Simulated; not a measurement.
Cost and result for the atomization energy of C2H2BF (`FC1=CB1`) (6 atoms, 6 bonds).

The species carries charge 0 and has multiplicity 1. All single points use the PBE0-D4/def2-TZVP geometry. Program: an electronic-structure code. All runs use 2 threads of an AMD EPYC 9R45 on a shared host. Times are those of one run each, without the atoms' runs, and a repeat can differ threefold. Electronic energies, without spin–orbit coupling; frozen cores. CCSD(T)/CBS adds CCSD(T) − MP2 in def2-TZVPP to the MP2 limit, and its time is that of the two runs behind it. T1 = 0.012. B3LYP takes the VWN-RPA correlation (the form of Gaussian; ORCA's B3LYP/G).

CCSD(T)/CBS is a level of theory with its own doubt, some kJ/mol a heavy atom from the limit and from the frozen cores, so smaller differences don't rank the functionals.

```tsv
level	functions	wall time	atomization (kcal/mol)	difference from CCSD(T)/CBS	per bond
CCSD(T)/def2-SVP	66	0.5 s	578.1	-22.3	-3.7
revPBE-D4/def2-TZVPP	152	0.55 s	613.3	12.9	2.1
PBE-D4/def2-TZVPP (with forces)	152	0.7 s	633.7	33.3	5.5
PBE0-D4/def2-TZVPP	152	0.7 s	616.8	16.4	2.7
BHLYP-D4/def2-TZVPP	152	0.7 s	582.9	-17.5	-2.9
B3LYP-D4/def2-TZVPP (with forces)	152	0.85 s	606.8	6.4	1.1
CAM-B3LYP-D4/def2-TZVPP	152	0.85 s	610.2	9.8	1.6
B2PLYP/def2-TZVPP	152	1.1 s	602.1	1.7	0.3
r2SCAN-D4/def2-TZVPP (with forces)	152	1.1 s	613.6	13.2	2.2
B97M-V/def2-TZVPP	152	1.6 s	612.7	12.3	2.0
MP2/def2-QZVPP	288	3.1 s	617.6	17.2	2.9
CCSD(T)/def2-TZVPP	152	6.5 s	585.1	-15.3	-2.5
CCSD(T)/CBS(def2)	–	9.6 s	600.4	0.0	0.0
```

Leaving LDA and LC-ωPBE aside and taking each functional with its dispersion term where it has one, the values spread over 50.8 kcal/mol, from BHLYP-D4 to PBE-D4. LDA lies +81.4 kcal/mol from PBE without D4, its usual overbinding. At CCSD(T), def2-SVP lies −22.3 kcal/mol from the extrapolated value and def2-TZVPP −15.3 kcal/mol: correlation converges slowly with the basis, and small sets miss more of it in the bonded molecule than in its fragments. From r2SCAN to r2SCAN0 (25 % exact exchange), in def2-TZVPP and without D4, the atomization energy moves by −13.5 kcal/mol: exact exchange takes away binding that semilocal exchange gives to molecules.
